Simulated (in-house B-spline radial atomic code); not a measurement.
LDA VWN5 excitations of Fl²⁺

Method: LDA VWN5. Computed with a B-spline radial code for spherical atoms: linear response of the closed shell [Rn] 5f14 6d10 7s2 with the functional's adiabatic kernel; scalar-relativistic (spin-free one-electron X2C), finite nucleus, no spin-orbit coupling, no double excitations, S, P, D and F terms only; shells from n = 5 respond. Only terms of natural parity with L up to 3 were computed.

The configuration is carried over from the isoelectronic series.

Spin-orbit coupling is strong here, so these LS terms don't match observed levels.

Command:
```bash
python run_td.py task.json out
```
Settings (radii: box in bohr, nucleus in fm):
```
Z                        114
electrons                112
configuration            [Rn] 5f14 6d10 7s2
hamiltonian              x2c
method                   lda,vwn
box_radius               3
wall_radius              3
rms_radius               6.10357
intervals                63
```

Run time, properties included: 1.2 s on 1 thread of AMD EPYC 9R45 96-Core Processor (Zen 5), with other jobs on the host.

Confined states, up to the first strongly mixed one, which can leave gaps near the end. Labels give the largest channel, * marks a mixed state, and oscillator strengths are full-response dipole values. Semilocal kernels can invert the small singlet-triplet splittings of Rydberg terms. Energies in eV:

```json
{"state": "7s → 7p 3P", "full response": "25.155", "Tamm-Dancoff": "25.196", "oscillator strength": "-"}
{"state": "7s → 7p 1P", "full response": "27.523", "Tamm-Dancoff": "27.750", "oscillator strength": "0.662"}
{"state": "6d → 7p 3P", "full response": "31.06", "Tamm-Dancoff": "31.09", "oscillator strength": "-"}
{"state": "6d → 7p 3F", "full response": "31.24", "Tamm-Dancoff": "31.26", "oscillator strength": "-"}
{"state": "6d → 7p 1F", "full response": "32.16", "Tamm-Dancoff": "32.17", "oscillator strength": "-"}
{"state": "6d → 7p 1P", "full response": "33.95", "Tamm-Dancoff": "34.22", "oscillator strength": "1.64"}
{"state": "7s → 6f 3F", "full response": "39.42", "Tamm-Dancoff": "39.45", "oscillator strength": "-"}
{"state": "7s → 6f 1F", "full response": "?", "Tamm-Dancoff": "?", "oscillator strength": "-"}
{"state": "6d → 6f 3P", "full response": "?", "Tamm-Dancoff": "?", "oscillator strength": "-"}
{"state": "6d → 6f 3F", "full response": "45.39", "Tamm-Dancoff": "45.41", "oscillator strength": "-"}
```

(1) Where does 6d → 6f 3P lie?

(2) Where does 7s → 6f 1F lie?

(3) How large is the singlet-triplet splitting of 7s → 7p (P terms) in Tamm-Dancoff?

(4) What polarisabilities and dispersion coefficient does the method give?

Answers

(1) At 44.59 eV in full response, 44.63 eV in Tamm-Dancoff.

(2) At 40.86 eV in full response, 40.89 eV in Tamm-Dancoff.

(3) 2.55 eV, from the unrounded values.

(4) Dipole 5.579 bohr³, quadrupole 8.915 bohr⁵, C6 44.87 hartree·bohr⁶ for two such species.
